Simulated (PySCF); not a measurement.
Molecule: pivaloyl fluoride, C5H9FO.

Mapped SMILES: `[CH3:1][C:2]([CH3:3])([CH3:4])[C:5](=[O:6])[F:7]` (H(Xn): hydrogen on atom n).

Geometry PBE0-D3(BJ)/def2-SVP throughout; GIAO in PySCF 2.14, gas phase, one conformer, non-relativistic; equivalent atoms averaged; basis pcSseg-1.

(1) How do the absolute shieldings σ depend on the functional? (ppm; last column core-seconds on 1 thread of an Intel Xeon Platinum 8175M, shared host; the GGAs took longer than the global hybrids here, which isn't the general rule, and the cause wasn't traced)

(2) Which nucleus moves most, in ppm?

Answers

(1) 
| functional | kind | C5 | C2 | C1/C3/C4 | O6 | F7 | H(C1)/H(C3)/H(C4) | core-s |
| --- | --- | --- | --- | --- | --- | --- | --- | --- |
| LDA | LDA | 0.5 | 138.4 | 151.1 | -118.6 | 125.0 | 29.58 | 46 |
| BP86 | GGA | 5.3 | 138.2 | 150.6 | -105.6 | 132.1 | 30.01 | 53 |
| KT2 | GGA | 17.3 | 142.5 | 154.8 | -83.0 | 142.0 | 29.93 | 55 |
| KT3 | GGA | 18.7 | 142.5 | 154.6 | -80.5 | 144.5 | 30.09 | 55 |
| B3LYP | global hybrid | 2.5 | 138.7 | 150.6 | -117.6 | 150.2 | 30.14 | 27 |
| CAM-B3LYP | range-separated hybrid | 3.6 | 143.1 | 154.4 | -118.7 | 158.3 | 30.10 | 37 |

(2) O6 (carbonyl oxygen): from -118.7 ppm with CAM-B3LYP to -80.5 ppm with KT3. The smallest spread is 0.56 ppm, at H(C1)/H(C3)/H(C4). Proton shifts span only some 12 ppm, so a few tenths of a ppm matter as much there as several ppm in carbon.
